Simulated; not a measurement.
Results at the PBE0-D4/def2-TZVP geometry: HOMO–LUMO gap (PBE0/def2-TZVPP) 6.97 eV; size of the dipole moment (B3LYP/def2-TZVPP) 2.07 D; size of the dipole moment (PBE/def2-TZVPP) 1.90 D.

Q: Which molecule gave them?
A. `C[Si]1(Cl)CC1`
B. `BC[SiH3]`
C. `C[Si@H]1C[C@H]1Cl`
D. `[SiH3][C@H]1C[C@@H]1Cl`

A: C. The others give `C[Si]1(Cl)CC1`: 7.60, 1.73, 1.71; `[SiH3][C@H]1C[C@@H]1Cl`: 8.36, 1.32, 1.24; `BC[SiH3]`: 7.68, 0.93, 1.02.

B3LYP here is the variant with VWN-RPA as its local correlation; programs differ in this.

Wall-clock time of a run on species here: PBE0-D4/def2-TZVP vibrational analysis, 96 s. It ran on 2 threads of Arm Neoverse V1. Shared host; development build.
